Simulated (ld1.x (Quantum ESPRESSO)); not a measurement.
# Building the PAW potential for nickel (PBE, scalar-relativistic).

```json
{
 "Element": "nickel",
 "Generator": "ld1.x (Quantum ESPRESSO) 7.5",
 "Type": "PAW",
 "Functional": "PBE",
 "Relativity": "scalar-relativistic",
 "Frozen core": "[Ne]",
 "Valence charge": "18",
 "Reference configuration": "3s2 3p6 3d8 4s1.5 4p0.5",
 "Partial waves": "3s (bound): rcut 1.10, rcutus 1.40 bohr; 4s (bound): rcut 1.10, rcutus 1.40 bohr; 3p (bound): rc 1.10 bohr; 4p (bound): rc 1.10 bohr; 3d (bound): rcut 0.70, rcutus 0.90 bohr; 3d channel at 3.8 Ry: rcut 0.70, rcutus 0.90 bohr",
 "Local potential": "all-electron potential smoothed inside 1.10 bohr (lloc = -2)",
 "Core correction": "Bessel-smoothed model core inside 0.60 bohr",
 "Augmentation charge": "GAUSS, radius 0.75 bohr"
}
```

All-electron outer shells of the reference configuration (PBE, scalar-relativistic, ld1.x):

```csv
shell,level (eV),outermost node (bohr),outermost maximum (bohr)
2s,-982.83,0.07,0.21
2p,-845.68,–,0.16
3s,-112.11,0.30,0.64
3p,-72.44,0.27,0.65
3d,-9.90,–,0.63
4s,-6.31,0.92,2.21
4p,-1.71,1.00,3.10
```

(1) Does this generation succeed?

## Answers

(1) No. ld1.x (Quantum ESPRESSO) 7.5 stopped with "invmat: error in DGETRF": a PAW channel has rcut = rcutus, so it is not pseudised and its block of the matrix B = ⟨φ|χ⟩ is zero.

Timing: the calculation behind this lasted 0.11 s of wall time on one thread (processor not recorded).
